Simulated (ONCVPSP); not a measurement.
## Am, ONCV: configuration errors across variants

ONCVPSP 4.0.1 input, shortened (lines: element, Z, core and valence counts, functional; n l f; lmax; l rc ep ncon nbas qcut; lloc lpopt rc5 dvloc0; l nproj debl; icmod fcfact rcfact), LDA (Perdew-Wang 92), scalar-relativistic:

```
  Am 95.00   14    4  -001012      upf
    1    0    2.00
    2    0    2.00
    2    1    6.00
    3    0    2.00
    3    1    6.00
    3    2   10.00
    4    0    2.00
    4    1    6.00
    4    2   10.00
    4    3   14.00
    5    0    2.00
    5    1    6.00
    5    2   10.00
    5    3    6.00
    6    0    2.00
    6    1    6.00
    6    2    1.00
    7    0    2.00
    2
    0    2.20    0.00    4    8    6.80
    1    2.40    0.00    3    6    6.70
    2    4.00    0.00    5    9    3.90
    4    4    1.95    0.00
    0    3    3.80
    1    2    3.60
    2    2    3.70
    1    0.20    0.00
```

All-electron excitation energies from the reference (eV): (1) 6s2 6p6 6d1 7s1 7.267; (2) 6s2 6p6 6d1 7s0 20.214; (3) 6s2 6p6 6d2 7s0 9.285.

3 further variants failed, have other tests or another functional or relativity, and are left out.

Errors AE − PS in meV (a dash: test not solved or not reliable):

| change | (1) | (2) | (3) | bound ghosts | GHOST(+) flags above zero |
| --- | --- | --- | --- | --- | --- |
| base | -18 | -101 | -11 | none | s, d |
| d: debl 0.65 | -15 | -82 | -9.7 | none | s |
| d: rc 5.96 | -87 | -424 | -91 | none | s, d |
| d: rc 3.42 | -15 | -81 | -12 | none | s |
| p: qcut 7.2 | -18 | -101 | -11 | none | s, d |

**Question.** Give the same row for: all radii but the core radius scaled by about 1.23 (s 2.70, p 2.94, d 4.90 bohr); local potential polynomial inside 2.38 bohr (lpopt 4, dvloc0 0 Ha).

**Answer.** -42, -229, -26; bound ghosts: none; GHOST(+) flags above zero: d.

Time and hardware: 6 timed runs behind this needed 5.6 to 6.5 s of wall time each (median 5.8 s), on one thread (processor not recorded).
